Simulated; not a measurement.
CH₅FGeO₂ (`[CH3][Ge]([OH])([OH])[F]`). The species carries charge 0 and has multiplicity 1.

Cartesian coordinates in Å:
```
C 0.508 -1.411 -0.226
Ge -0.016 0.420 -0.011
O -1.055 0.895 -1.342
O -0.823 0.814 1.507
F 1.389 1.449 -0.005
H 0.920 -1.553 -1.225
H -0.363 -2.054 -0.101
H 1.259 -1.669 0.518
H -1.531 1.712 -1.169
H -0.288 1.397 2.053
```

Task: What are the harmonic wavenumbers in cm⁻¹ at PBE0-D4/def2-TZVP (finite differences of forces, unscaled)? (Best estimate.)

Result: Computed: 82, 119, 176, 197, 209, 238, 265, 303, 629, 691, 733, 748, 812, 816, 912, 928, 1275, 1449, 1450, 3079, 3176, 3179, 3891, 3892.

Task: Is this a minimum?

Result: Yes, all 24 modes are real.

Task: Give the ideal-gas thermochemistry at 298.15 K and 1 bar (rigid rotor, harmonic oscillator; point group C1, symmetry number 1).

Result: Zero-point energy 174.9 kJ/mol; H(298) − E = 198.8 kJ/mol; entropy 367.0 J/(mol·K), of which translation 170.5, rotation 111.3, vibration 85.2; G(298) − E = 89.3 kJ/mol. Modes under 100 cm⁻¹ are hindered rotations or soft bends, so the harmonic entropy is rough.

Task: And at 400, 500, 600, 800 and 1000 K?

Result: 
```tsv
T (K)	H − E (kJ/mol)	S (J/mol/K)	G − E (kJ/mol)
400	211.8	404.6	50.0
500	226.2	436.6	7.9
600	241.7	464.9	-37.2
800	275.2	512.9	-135.1
1000	311.1	553.0	-241.8
```

Task: Rotational constants (cm⁻¹)?

Result: 0.1176, 0.109, 0.1042.

Wall times of runs on this molecule (10 atoms): PBE0-D4/def2-TZVP relaxation, 30 s; PBE0-D4/def2-TZVP vibrational analysis, 91 s. They ran on 4 threads of Intel Xeon 6975P-C. The hosts were shared, and the program was a development build.
